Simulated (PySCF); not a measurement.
Geometry:
| atom | x (Å) | y (Å) | z (Å) |
| --- | --- | --- | --- |
| Sn1 | -0.619 | 0.025 | -0.605 |
| S2 | -0.642 | -0.067 | 2.055 |
| C3 | -1.793 | -1.448 | 2.225 |
| C4 | -1.730 | 1.350 | 2.319 |
| H5 | -2.656 | -1.270 | 1.570 |
| H6 | -2.089 | -1.554 | 3.277 |
| H7 | -1.254 | -2.337 | 1.875 |
| H8 | -2.598 | 1.256 | 1.653 |
| H9 | -2.023 | 1.399 | 3.376 |
| H10 | -1.151 | 2.235 | 2.028 |
| F11 | -0.463 | 0.096 | -2.548 |
| S12 | 2.042 | -0.019 | -0.665 |
| C13 | 2.267 | 1.424 | -1.727 |
| C14 | 2.220 | -1.374 | -1.846 |
| H15 | 1.591 | 1.336 | -2.588 |
| H16 | 3.319 | 1.496 | -2.034 |
| H17 | 1.970 | 2.292 | -1.126 |
| H18 | 1.551 | -1.189 | -2.696 |
| H19 | 3.270 | -1.458 | -2.156 |
| H20 | 1.889 | -2.278 | -1.320 |
| F21 | -2.559 | 0.056 | -0.419 |
| F22 | -0.303 | 1.934 | -0.261 |
| F23 | -0.381 | -1.916 | -0.407 |

Method: σ from GIAO-PBE0/pcSseg-1 (def2-TZVP on Sn), geometry: PBE0-D3(BJ)/def2-SVP, in PySCF 2.14.0 with density-fitted response routines (isolated molecule, scalar relativity only through the core potential, rapidly exchanging positions averaged, one conformer).

Shifts are taken against calculated references (same method and geometry level): 13C and 1H vs TMS; 33S vs CS2; CFCl3 for 19F.

```
                                     atoms  nucleus  count  δ (ppm)
                                   F11/F21      19F      2        ?
H5/H6/H7/H8/H9/H10/H15/H16/H17/H18/H19/H20       1H     12     2.65
                                   F22/F23      19F      2   -109.2
                             C3/C4/C13/C14      13C      4     24.5
                                    S2/S12      33S      2        ?
```

Q: Estimate the values marked ?.

A: 
- S2/S12: -25 ppm, sulfur bonded to 2 C, Sn
- F11/F21: -170.4 ppm, fluorine bonded to Sn

Sn is described by an effective core potential, so it has no shielding of its own here; spin–orbit effects on the atoms bonded to it, which can be large, are absent, and the values of these neighbours are rough. Shifts are as computed, not scaled to solution data. Of 1313 compounds with measured shifts, 239 miss one by over three times the rms of a fit or turn the order of signals round; such compounds aren't used in these exercises. Unscaled 19F shifts against computed CFCl3 carry errors that often reach 10 to 50 ppm.

Cost: the PBE0/pcSseg-1 Sn:def2-TZVP NMR shielding run behind this (23 atoms in its input) took 54 s of wall time on 2 threads of Intel Xeon 6975P-C, with a peak memory of 2.3 GiB. The host was shared, so the time is rough.
